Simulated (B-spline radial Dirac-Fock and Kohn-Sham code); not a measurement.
## Bh 6d3/2: cross section and angular parameters

System: the Bh atom, configuration [Rn] 5f14 6d5 7s2 (predicted ground configuration); threshold 8.26 eV (orbital energy of the model). Calculated with an atomic code on a B-spline grid, using Dirac-Hartree-Slater photoionisation with a Latter tail; cross sections with all multipoles, angular parameters from the dipole term and its interference with E2.

Input of the calculation (task.json; shells as n, l, electrons):

```json
{"items": [{
  "Z": 107,
  "q": 0,
  "cfg": [[1, 0, 2], [2, 0, 2], [2, 1, 6], [3, 0, 2], [3, 1, 6], [3, 2, 10], [4, 0, 2], [4, 1, 6], [4, 2, 10], [4, 3, 14], [5, 0, 2], [5, 1, 6], [5, 2, 10], [5, 3, 14], [6, 0, 2], [6, 1, 6], [6, 2, 5], [7, 0, 2]],
  "A": 270,
  "rrms": 5.9733,
  "do": "xps",
  "hv": [50.5, 66.0, 77.9, 116.0, 150, 266.0, 388.0, 589.0, 628.0, 692.0, 800, 1000, 1230.0, 1253.6, 1486.9, 2000, 2460.0, 2660.0, 2720.0, 3650.0, 4430.0, 5414.7, 6080.0, 8430.0, 8690.0, 10000.0, 10900.0, 11700.0, 13500.0, 15000]
}]}
```

Launch: `python xray2_run.py task.json out`

For linearly polarised light dσ/dΩ = σ/(4π) [1 + β P₂(cos θ) + (δ + γ cos²θ) sin θ cos φ], with θ from the polarisation vector and φ the angle between the beam and the projection of the electron momentum on the plane normal to the polarisation.

| hν (eV) | σ (kb) | β | γ | δ |
| --- | --- | --- | --- | --- |
| 50.5 | 2020 | 0.833 | 0.044 | 0.018 |
| 66 | 915 | 1.066 | 0.086 | 0.019 |
| 77.9 | 537 | 1.235 | 0.102 | 0.012 |
| 116 | 135 | 1.676 | -0.036 | 0.001 |
| 150 | 52.2 | 1.866 | 0.086 | 0.015 |
| 266 | 8.33 | 0.211 | 0.468 | -0.058 |
| 388 | 6.03 | -0.789 | -0.087 | 0.051 |
| 589 | 5.40 | -0.325 | 0.013 | 0.093 |
| 628 | 5.25 | -0.231 | 0.053 | 0.090 |
| 692 | 4.99 | -0.090 | 0.111 | 0.082 |
| 800 | 4.54 | 0.108 | 0.184 | 0.067 |
| 1000 | 3.75 | 0.378 | 0.246 | 0.041 |
| 1230 | 3.01 | 0.592 | 0.245 | 0.019 |
| 1253.6 | 2.95 | 0.610 | 0.242 | 0.017 |
| 1486.9 | 2.38 | 0.760 | 0.202 | 0.005 |
| 2000 | 1.55 | 0.978 | 0.094 | -0.004 |
| 2460 | 1.10 | 1.101 | 0.019 | -0.002 |
| 2660 | 0.960 | 1.142 | -0.004 | 0.001 |
| 2720 | 0.923 | 1.153 | -0.009 | 0.001 |
| 3650 | 0.530 | 1.282 | -0.041 | 0.018 |
| 4430 | 0.356 | 1.347 | -0.007 | 0.032 |
| 5414.7 | 0.230 | 1.400 | 0.086 | 0.048 |
| 6080 | 0.177 | 1.423 | 0.168 | 0.058 |
| 8430 | ? | ? | ? | ? |
| 8690 | 0.0740 | 1.467 | 0.544 | 0.090 |
| 10000 | 0.0515 | 1.474 | 0.740 | 0.103 |
| 10900 | 0.0410 | 1.475 | 0.873 | 0.112 |
| 11700 | 0.0338 | 1.474 | 0.990 | 0.118 |
| 13500 | 0.0228 | 1.468 | 1.244 | 0.133 |
| 15000 | 0.0169 | 1.460 | 1.445 | 0.145 |

Q: Give the values at 8430 eV.

A: σ = 0.0799 kb, β = 1.465, γ = 0.505, δ = 0.088.
